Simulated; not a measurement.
Computed with an electronic-structure code on PBE0-D4/def2-TZVP structures; ΔE is electronic, products minus reactants. CCSD(T)/CBS is the MP2 limit (def2-TZVPP, def2-QZVPP) plus CCSD(T) − MP2 in def2-TZVPP, frozen cores. This one scheme is used for every species. Functionals use def2-TZVPP. B3LYP here is the variant with VWN-RPA as its local correlation; programs differ in this. For Ga, Se outer-core shells are correlated without core-valence functions, which leaves a few kJ/mol of doubt a bond. Scalar relativity is left out up to krypton. Each species was taken in one conformer, which may not be the lowest.

`[NH2][GaH][SeH]` + ethane → `C[CH2][GaH][SeH]` + NH₃  (formal exchange of groups at a Ga–N bond)

`[NH2][GaH][SeH]`:

Z-matrix (Å, degrees):
```
N
Ga 1 1.809
H 1 1.005 2 123.5
H 1 1.005 2 124.2 3 -179.7
Se 2 2.330 1 115.0 3 -179.9
H 2 1.554 1 121.8 3 0.0
H 5 1.467 2 92.2 1 -179.2
```

`CC`:

Cartesian coordinates in Å:
```
C -0.573 -0.072 -0.492
C 0.573 0.072 0.492
H -0.282 -0.670 -1.359
H -1.436 -0.561 -0.032
H -0.907 0.900 -0.862
H 0.282 0.670 1.359
H 1.436 0.561 0.032
H 0.906 -0.900 0.862
```

`C[CH2][GaH][SeH]`:

Cartesian coordinates in Å:
```
C -0.218 -0.747 1.091
C 0.401 -0.849 -0.294
Ga 0.339 0.784 -1.397
Se -0.655 2.716 -0.550
H 0.273 0.018 1.699
H -0.142 -1.692 1.638
H -1.279 -0.487 1.041
H 1.456 -1.140 -0.231
H -0.081 -1.639 -0.882
H 0.905 0.947 -2.848
H -1.000 2.088 0.733
```

NH₃:

Z-matrix (Å, degrees):
```
N
H 1 1.013
H 1 1.013 2 107.1
H 1 1.013 2 107.1 3 -114.5
```

Task: Is it downhill or uphill in electronic energy at CCSD(T)/CBS, and by how much? (Best estimate.)

Result: Computed: Uphill: ΔE = +55.2 kJ/mol.

Task: What do these levels give: PBE-D4, B3LYP-D4, MP2/def2-TZVPP, SCS-MP2/def2-TZVPP, MP2/def2-QZVPP, CCSD/CBS(def2)? (Best estimate.)

Result: Computed: PBE-D4 51.1, B3LYP-D4 57.3, MP2/def2-TZVPP 57.3, SCS-MP2/def2-TZVPP 61.3, MP2/def2-QZVPP 56.4, CCSD/CBS(def2) 57.5 kJ/mol.

Largest T1 diagnostic among the species: 0.012.

In def2-TZVPP, CCSD(T) changes the Hartree–Fock value by −17.7 kJ/mol (the triples alone add −2.3 kJ/mol) and MP2 changes it by −17.6 kJ/mol. The D4 term adds −6.7 kJ/mol with B3LYP and −3.9 kJ/mol with PBE0; it sums over pairs of atoms, weighted by their polarisabilities, and B3LYP, whose exchange is more repulsive, gets the larger term.

Wall times of runs on species here (4 to 11 atoms): PBE-D4/def2-TZVPP single point (4 runs), 0.75 to 3 s each on 2 to 4 threads; PBE0-D4/def2-TZVPP single point (4 runs), 0.46 to 4.1 s each on 2 to 4 threads; PBE0-D4/def2-TZVP relaxation (4 runs), 2.4 to 28 s each on 2 to 4 threads; PBE0-D4/def2-TZVP vibrational analysis (3 runs), 7.5 s to 1.9 min each on 2 threads; CCSD(T)/def2-TZVPP single point (4 runs), 1.6 s to 4.4 min each on 2 to 4 threads; CCSD(T)/def2-QZVPP single point (2 runs), 10 s to 4.8 min each on 2 threads. They ran on AMD EPYC 7R13 or Arm Neoverse V2 (where recorded). Some hosts were shared, and the program was a development build.
